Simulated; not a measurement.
Results of a calculation; reference values are marked as such.
At3+, 82 electrons, occupied as [Hg] 6p2.

Level of theory: Dirac Kohn-Sham, PBE, spin-unpolarised, spherical densities, finite nucleus; open shells fill j = l - 1/2 first; Fermi nuclear charge, rms radius 5.5391 fm (a radial shooting solver on a logarithmic mesh with Libxc functionals).

Energy parts (hartree):
| part | energy |
|---|---|
| total | -22917.6218 |
| kinetic | 27019.1990 |
| electron-nucleus | -58191.3060 |
| Hartree | 8669.1806 |
| exchange-correlation | -414.6955 |

Orbitals (lengths in bohr, moments of r in powers of bohr; <r^-3> diverges for s and p1/2; r(90%) holds 90 % of the orbital's charge):
orbital  occ.  eigenvalue (hartree)  <r^-3>  r(90%)  small-component weight
1s1/2       2             -3516.936       -  0.0281                1.06e-01
2s1/2       2             -637.9131       -   0.100                2.46e-02
2p1/2       2             -613.8314       -  0.0872                2.48e-02
2p3/2       4             -518.2938   26570  0.0995                2.15e-02
3s1/2       2             -156.4337       -   0.244                8.34e-03
3p1/2       2             -145.4492       -   0.235                8.30e-03
3p3/2       4             -123.9127    6370   0.259                7.36e-03
3d3/2       4             -105.9095    1123   0.233                7.25e-03
3d5/2       6             -101.3801   901.5   0.239                7.00e-03
4s1/2       2             -37.65864       -   0.521                2.92e-03
4p1/2       2             -32.82412       -   0.527                2.82e-03
4p3/2       4             -27.44583    1601   0.576                2.46e-03
4d3/2       4             -19.58027   259.0   0.595                2.26e-03
4d5/2       6             -18.57712   202.8   0.610                2.17e-03
4f5/2       6              -8.32849   46.54   0.653                1.81e-03
4f7/2       8              -8.08978   43.94   0.662                1.78e-03
5s1/2       2              -7.89244       -    1.12                8.35e-04
5p1/2       2              -6.16315       -    1.20                7.47e-04
5p3/2       4              -5.06703   322.8    1.32                6.30e-04
5d3/2       4              -2.59997   38.31    1.62                4.45e-04
5d5/2       6              -2.45479   29.42    1.68                4.19e-04
5f5/2       0              -0.47079  0.8416    4.63                6.62e-05
5f7/2       0              -0.46695  0.7753    4.68                6.36e-05
6s1/2       2              -1.70564       -    2.65                1.70e-04
6p1/2       2              -1.27669       -    3.04                1.30e-04
6p3/2       0              -1.12441   44.68    3.35                1.08e-04
6d3/2       0              -0.63562   3.819    4.68                5.78e-05
6d5/2       0              -0.62099   3.026    4.78                5.59e-05
7s1/2       0              -0.63473       -    5.54                4.67e-05

The highest occupied level is 6p1/2 at -34.741 eV. The density falls to 0.001 e/bohr^3 at r = 3.66 bohr. The electron density at the nucleus is 3.504e+06 e/bohr^3.

Run time: the run behind this took 0.17 s of wall time on one thread of Arm Neoverse V2. The host was shared with other jobs, which can slow a run.
